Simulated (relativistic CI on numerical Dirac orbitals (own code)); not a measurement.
## Sensitivity of the levels of Rn⁶⁶⁺ to α and to the nuclear radius

Calculated at this level of theory: Dirac-Coulomb-Breit CI, orbitals from a KLI potential per configuration, derivatives by finite differences, unscaled Slater integrals, QED left out (own radial code, finite nucleus).

Configuration list (outside the closed core [Ne]): 3s²3p⁶3d², 3s²3p⁵3d³, 3s3p⁶3d³, 3s²3p⁶3d4s, 3s²3p⁶3d4p, 3s²3p⁶4s². Double excitations out of closed p, d and f shells are left out; levels of such configurations are missing from the list, as are those of other unlisted configurations, and high levels can miss mixing partners.

With x = (α/α₀)² − 1 an excitation energy changes as ω = ω₀ + qx; K = 2q/ω₀ is the relative enhancement. Terms are leading LS components, so labels can repeat. The field-shift factor is F = δν/δ⟨r²⟩ for the transition from the lowest level.

Lowest level 3s²3p⁶3d² ³F2.

```csv
Level,ω₀ (cm⁻¹),q (cm⁻¹),K,F (GHz/fm²)
3s²3p⁶3d² ³P0,245156,28750,0.235,2.69
3s²3p⁶3d² ³F3,1197039,1.265e+06,2.11,61
3s²3p⁶3d² ³P2,1301223,1.267e+06,1.95,59.4
3s²3p⁶3d² ¹G4,1334209,1.261e+06,1.89,61.8
3s²3p⁶3d² ³P1,1354850,1.283e+06,1.89,59.5
3s²3p⁶3d² ³F4,2473128,2.525e+06,2.04,121
3s²3p⁶3d² ¹D2,2562502,2.542e+06,1.98,120
3s²3p⁵3d³ ³D°2,2705387,236500,0.175,61.6
3s²3p⁵3d³ ⁵D°1,2767777,265000,0.192,62.9
3s²3p⁵3d³ ³P°0,2798946,249300,0.178,62.8
3s²3p⁵3d³ ³F°3,2806183,227600,0.162,62.2
3s²3p⁶3d² ¹S0,2808715,2.546e+06,1.81,125
3s²3p⁵3d³ ⁵F°3,3807380,1.487e+06,0.781,121
3s²3p⁵3d³ ⁵G°4,3863399,1.482e+06,0.767,122
3s²3p⁵3d³ ⁵S°2,3880429,1.491e+06,0.768,121
3s²3p⁵3d³ ⁵D°2,3915347,1.508e+06,0.77,122
3s²3p⁵3d³ ⁵D°1,3928654,1.499e+06,0.763,120
3s²3p⁵3d³ ³H°6,3940156,1.444e+06,0.733,122
3s²3p⁵3d³ ³G°5,3942232,1.468e+06,0.745,122
3s²3p⁵3d³ ³G°3,3954703,1.485e+06,0.751,122
3s²3p⁵3d³ ⁵D°0,3955284,1.49e+06,0.753,121
3s²3p⁵3d³ ³F°4,3961771,1.474e+06,0.744,122
3s²3p⁵3d³ ³G°4,4022777,1.476e+06,0.734,123
```

At this charge energies of transitions that change n are usually good to better than 1 %, and those within a shell (Δn = 0) to a few per cent.
